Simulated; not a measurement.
`BO[SiH2]B`. Charge 0, multiplicity 1.

Cartesian coordinates in Å:
```
B -1.089 -0.748 1.720
O -0.116 -0.791 0.792
Si 0.668 0.404 -0.064
B 0.465 0.207 -2.045
H -1.547 0.312 2.066
H -1.478 -1.784 2.180
H 0.149 1.736 0.368
H 2.110 0.321 0.302
H 1.026 0.991 -2.755
H -0.188 -0.647 -2.564
```

(1) What are the harmonic wavenumbers in cm⁻¹ at PBE0-D4/def2-TZVP (finite differences of forces, unscaled)? (Best estimate.)

(2) Is this a minimum?

(3) Give the ideal-gas thermochemistry at 298.15 K and 1 bar (rigid rotor, harmonic oscillator; point group C1, symmetry number 1).

(4) Rotational constants (cm⁻¹)?

Answers

(1) Computed: 58, 156, 175, 217, 296, 391, 570, 658, 747, 755, 884, 913, 923, 1019, 1057, 1165, 1227, 1397, 2186, 2205, 2530, 2589, 2627, 2678.

(2) Yes, all 24 modes are real.

(3) Zero-point energy 164.0 kJ/mol; H(298) − E = 184.7 kJ/mol; entropy 334.1 J/(mol·K), of which translation 162.2, rotation 105.1, vibration 66.8; G(298) − E = 85.1 kJ/mol. Modes under 100 cm⁻¹ are hindered rotations or soft bends, so the harmonic entropy is rough.

(4) 0.523, 0.1116, 0.1007.

Wall-clock times of runs on this molecule (10 atoms): PBE0-D4/def2-TZVP relaxation, 32 s; PBE0-D4/def2-TZVP vibrational analysis, 2.2 min. They ran on 2 threads of Arm Neoverse V2. The hosts were shared with other jobs. The program was a development build.
